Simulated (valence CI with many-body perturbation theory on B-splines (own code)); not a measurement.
# Energy levels of Cn³⁹⁺

Calculated by valence CI with perturbative core correlation (CI+MBPT): five valence electrons over a frozen Dirac-Fock core [Xe] 4f14, a basis of 7 s, 7 p, 8 d, 6 f, 4 g, 1 h functions for each j, with the one-electron correlation potential Σ1 (screened to all orders), the two-electron term Σ2, the three-electron term Σ3, Breit, model QED; selected single and double excitations, second order for the rest (own B-spline code, finite nucleus).

No measured spectrum was set against this ion. As an estimate, large intervals hold to a few tenths of a per cent, small ones and those within an open d or f shell to about a per cent. The list stops below the first excitations out of the core. Only levels of the ground parity were solved; by the run's estimate the other parity begins above the list, which can be wrong where configurations are misplaced. The start configuration was taken from a lighter ion of the sequence.

Levels 1 to 36 of 36, with energies above the lowest level, (5d3/2^4 5d5/2) J=5/2. "Leading %" is the weight of the configuration and term that name the level; weights of strongly mixed levels are sums over their largest components and can fall short. In the jj column 3d3/2^4 stands for four electrons in 3d with j = 3/2.

| No. | Configuration | Term | J | E (eV) | Leading % | g | Second component | Leading jj |
| --- | --- | --- | --- | --- | --- | --- | --- | --- |
| 1 | 5d⁵ | ²D | 5/2 | 0.00 | 27 | 1.240 | 22 % 5d⁵ ⁴P | 5d3/2^4 5d5/2 (99 %) |
| 2 | 5d⁵ | ⁶S | 5/2 | 35.00 | 30 | 1.329 | 23 % 5d⁵ ⁴P | 5d3/2^3 5d5/2^2 (98 %) |
| 3 | 5d⁵ | ⁴G | 7/2 | 38.68 | 29 | 1.176 | 25 % 5d⁵ ²F | 5d3/2^3 5d5/2^2 (99 %) |
| 4 | 5d⁵ | ⁴D | 3/2 | 39.20 | 38 | 1.125 | 26 % 5d⁵ ⁴P | 5d3/2^3 5d5/2^2 (99 %) |
| 5 | 5d⁵ | ²H | 11/2 | 39.63 | 47 | 1.097 | 28 % 5d⁵ ⁴G | 5d3/2^3 5d5/2^2 (99 %) |
| 6 | 5d⁵ | ²G | 9/2 | 41.08 | 36 | 1.134 | 23 % 5d⁵ ⁴F | 5d3/2^3 5d5/2^2 (99 %) |
| 7 | 5d⁵ | ²D | 5/2 | 42.22 | 40 | 1.124 | 22 % 5d⁵ ²F | 5d3/2^3 5d5/2^2 (98 %) |
| 8 | 5d⁵ | ²F | 7/2 | 43.51 | 40 | 1.060 | 38 % 5d⁵ ²G | 5d3/2^3 5d5/2^2 (99 %) |
| 9 | 5d⁵ | ²S | 1/2 | 43.56 | 36 | 1.716 | 33 % 5d⁵ ⁴P | 5d3/2^3 5d5/2^2 (97 %) |
| 10 | 5d⁵ | ²D | 3/2 | 49.35 | 66 | 0.810 | 17 % 5d⁵ ⁴F | 5d3/2^3 5d5/2^2 (97 %) |
| 11 | 5d⁵ | ⁶S | 5/2 | 73.26 | 39 | 1.348 | 25 % 5d⁵ ²D | 5d3/2^2 5d5/2^3 (97 %) |
| 12 | 5d⁵ | ⁴D | 7/2 | 76.25 | 52 | 1.214 | 43 % 5d⁵ ⁴G | 5d3/2^2 5d5/2^3 (99 %) |
| 13 | 5d⁵ | ⁴G | 11/2 | 76.86 | 51 | 1.099 | 48 % 5d⁵ ²I | 5d3/2^2 5d5/2^3 (99 %) |
| 14 | 5d⁵ | ⁴G | 9/2 | 77.25 | 65 | 1.147 | 34 % 5d⁵ ²G | 5d3/2^2 5d5/2^3 (99 %) |
| 15 | 5d⁵ | ⁴D | 1/2 | 78.34 | 79 | 0.420 | 19 % 5d⁵ ²S | 5d3/2^2 5d5/2^3 (99 %) |
| 16 | 5d⁵ | ²I | 13/2 | 78.91 | 100 | 1.073 |  | 5d3/2^2 5d5/2^3 (100 %) |
| 17 | 5d⁵ | ⁴P | 3/2 | 79.14 | 54 | 1.162 | 36 % 5d⁵ ⁴F | 5d3/2^2 5d5/2^3 (99 %) |
| 18 | 5d⁵ | ²F | 5/2 | 79.36 | 42 | 1.020 | 33 % 5d⁵ ⁴D | 5d3/2^2 5d5/2^3 (99 %) |
| 19 | 5d⁵ | ²H | 9/2 | 81.47 | 52 | 1.109 | 48 % 5d⁵ ⁴F | 5d3/2^2 5d5/2^3 (100 %) |
| 20 | 5d⁵ | ²G | 7/2 | 82.04 | 61 | 0.988 | 36 % 5d⁵ ²F | 5d3/2^2 5d5/2^3 (99 %) |
| 21 | 5d⁵ | ⁴F | 5/2 | 82.39 | 66 | 1.057 | 26 % 5d⁵ ²D | 5d3/2^2 5d5/2^3 (99 %) |
| 22 | 5d⁵ | ²D | 3/2 | 82.42 | 81 | 0.871 | 18 % 5d⁵ ⁴D | 5d3/2^2 5d5/2^3 (97 %) |
| 23 | 5d⁵ | ⁴P | 1/2 | 84.39 | 50 | 1.742 | 44 % 5d⁵ ²P | 5d3/2^2 5d5/2^3 (96 %) |
| 24 | 5d⁵ | ²G | 7/2 | 84.82 | 49 | 1.033 | 31 % 5d⁵ ²F | 5d3/2^2 5d5/2^3 (99 %) |
| 25 | 5d⁵ | ²G | 9/2 | 87.48 | 81 | 1.106 | 10 % 5d⁵ ²H | 5d3/2^2 5d5/2^3 (99 %) |
| 26 | 5d⁵ | ²P | 3/2 | 91.60 | 74 | 1.184 | 23 % 5d⁵ ²D | 5d3/2^2 5d5/2^3 (99 %) |
| 27 | 5d⁵ | ²D | 5/2 | 93.27 | 82 | 1.181 | 9 % 5d⁵ ²F | 5d3/2^2 5d5/2^3 (98 %) |
| 28 | 5d⁵ | ⁴P | 5/2 | 115.36 | 33 | 1.267 | 25 % 5d⁵ ²F | 5d3/2 5d5/2^4 (98 %) |
| 29 | 5d⁵ | ²F | 7/2 | 118.49 | 28 | 1.186 | 26 % 5d⁵ ⁴F | 5d3/2 5d5/2^4 (99 %) |
| 30 | 5d⁵ | ⁴D | 3/2 | 119.15 | 33 | 1.034 | 27 % 5d⁵ ²D | 5d3/2 5d5/2^4 (99 %) |
| 31 | 5d⁵ | ²H | 11/2 | 119.47 | 53 | 1.079 | 26 % 5d⁵ ²I | 5d3/2 5d5/2^4 (99 %) |
| 32 | 5d⁵ | ²G | 9/2 | 121.18 | 48 | 1.122 | 20 % 5d⁵ ⁴F | 5d3/2 5d5/2^4 (99 %) |
| 33 | 5d⁵ | ²D | 5/2 | 122.53 | 55 | 1.113 | 23 % 5d⁵ ²F | 5d3/2 5d5/2^4 (98 %) |
| 34 | 5d⁵ | ²G | 7/2 | 123.51 | 47 | 1.029 | 37 % 5d⁵ ²F | 5d3/2 5d5/2^4 (99 %) |
| 35 | 5d⁵ | ²S | 1/2 | 125.01 | 39 | 1.442 | 38 % 5d⁵ ²P | 5d3/2 5d5/2^4 (97 %) |
| 36 | 5d⁵ | ²D | 3/2 | 130.49 | 73 | 0.850 | 15 % 5d⁵ ²P | 5d3/2 5d5/2^4 (98 %) |

The ionisation energy to 5d⁴ ³P0 of the next ion comes out as 1406.7 eV. All 36 levels together are meant to be complete up to 131.00 eV.

Cost: the run behind this took 4.3 min of wall time on one thread of Arm Neoverse V2. The host was shared, so the time is rough.
